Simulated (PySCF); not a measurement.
**fac-Mo(C2H4)3(CO)3: computed shieldings and shifts**

fac-Mo(C2H4)3(CO)3, C9H12MoO3.

Geometry:
```csv
atom,x (Å),y (Å),z (Å)
Mo1,-0.291,-0.305,-0.295
C2,0.278,-0.395,2.029
C3,-1.095,-0.519,2.005
H4,0.904,-1.282,2.152
H5,0.743,0.562,2.275
H6,-1.745,0.334,2.212
H7,-1.570,-1.500,2.090
C8,-0.243,-0.438,-2.275
O9,-0.234,-0.549,-3.420
C10,2.015,0.321,-0.432
C11,2.028,-1.057,-0.476
H12,2.121,0.898,-1.354
H13,2.251,0.848,0.496
H14,2.258,-1.649,0.413
H15,2.124,-1.588,-1.427
C16,-2.272,-0.314,-0.424
O17,-3.417,-0.343,-0.535
C18,-0.480,2.015,0.265
C19,-0.549,1.984,-1.112
H20,-1.393,2.112,0.857
H21,0.450,2.296,0.765
H22,0.324,2.220,-1.725
H23,-1.510,2.038,-1.629
C24,-0.366,-2.288,-0.247
O25,-0.442,-3.436,-0.237
```

GIAO calculations in PySCF on the PBE0-D3(BJ)/def2-SVP structure: isolated species, scalar relativity only through the core potential, equivalent atoms averaged; basis pcSseg-1 (def2-TZVP on Mo).

(1) Give the isotropic shieldings (ppm) with B3LYP, PBE0.

(2) And the chemical shifts, against references computed in the same way?

(3) Which part of the shielding of O9/O17/O25 depends on the functional?

Results:

(1) 
```csv
atoms,environment,B3LYP,PBE0
O9/O17/O25,oxygen bonded to C,-92.1,-89.6
C8/C16/C24,"carbon bonded to Mo, O",-49.6,-43.9
C2/C3/C10/C11/C18/C19,"carbon bonded to C, Mo, 2 H",95.6,102.6
H4/H5/H6/H7/H12/H13/H14/H15/H20/H21/H22/H23,"hydrogen on a carbon bonded to C, Mo",27.91,27.76
HOMO–LUMO gap (eV),–,4.65,5.03
```

(2) 
| atoms | nucleus, reference | B3LYP | PBE0 |
| --- | --- | --- | --- |
| O9/O17/O25 | 17O, H2O | 426.1 | 424.2 |
| C8/C16/C24 | 13C, TMS | 228.8 | 228.3 |
| C2/C3/C10/C11/C18/C19 | 13C, TMS | 83.7 | 81.8 |
| H4/H5/H6/H7/H12/H13/H14/H15/H20/H21/H22/H23 | 1H, TMS | 3.47 | 3.51 |

(3) Diamagnetic: B3LYP 405, PBE0 404 ppm; paramagnetic: B3LYP -497, PBE0 -494 ppm.

Mo is described by an effective core potential, so it has no shielding of its own here; spin–orbit effects on the atoms bonded to it, which can be large, are absent, and the values of these neighbours are rough. Unscaled 17O shifts of doubly bonded oxygen tend to come out too high, by tens of ppm or more. Experimental scales use liquid or dissolved standards, which lie at an offset from isolated H2O (liquid H2O: subtract about 36 ppm).

Wall time of the runs with 25 atoms in the input: B3LYP/pcSseg-1 Mo:def2-TZVP NMR shielding, 55 s; PBE0/pcSseg-1 Mo:def2-TZVP NMR shielding, 83 s. They ran on 2 threads of Intel Xeon 6975P-C. The times give a sense of scale, and aren't a controlled comparison. The hosts were shared with other jobs, which can slow a run.
